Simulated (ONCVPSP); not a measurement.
**PBE ONCV dataset for francium, scalar-relativistic all-electron reference.**

ONCVPSP 4.0.1 input, shortened (lines: element, Z, core and valence counts, functional; n l f; lmax; l rc ep ncon nbas qcut; lloc lpopt rc5 dvloc0; l nproj debl; icmod fcfact rcfact), PBE, scalar-relativistic:

```
  Fr 87.00   13    3        4      upf
    1    0    2.00
    2    0    2.00
    2    1    6.00
    3    0    2.00
    3    1    6.00
    3    2   10.00
    4    0    2.00
    4    1    6.00
    4    2   10.00
    4    3   14.00
    5    0    2.00
    5    1    6.00
    5    2   10.00
    6    0    2.00
    6    1    6.00
    7    0    0.50
    2
    0    2.50    0.00    4    8    5.20
    1    2.22    0.00    4    8    4.00
    2    2.64    0.04    4    8    3.50
    4    5    1.84    2.00
    0    2    3.90
    1    3    2.50
    2    1    1.20
    0    0.00    0.00
```

In the d channel the program set the typed energies aside and used 0.050 Ha.

Poles of the logarithmic derivatives, all-electron (AE) and pseudo (PS). s: poles at -0.8, 3.6 (AE) and -0.8, 3.2, 3.8 (PS) Ha. p: poles at 0.7 (AE) and 0.7 (PS) Ha. d: poles at -2.2, 1.3 (AE) and 1.1, 3.3 (PS) Ha. Test radii: s 2.54, p 2.25, d 2.68 bohr.

- Cutoffs needed: 8.8 Ha and 34 Ha (the cutoffs (Ha) at which the residual kinetic energy of the hardest occupied pseudo-wave falls to 1 and 0.1 mHa per electron)
- Ghost test: no bound ghost flagged; GHOST(+) flagged for s at 94.0 eV
- Largest excitation error: +0.5 meV (all-electron minus pseudo) for 6s2 6p6 7s0 7p1, out of 4 test configurations

The ONCVPSP run behind this took 6 s of wall time on one thread (processor not recorded).
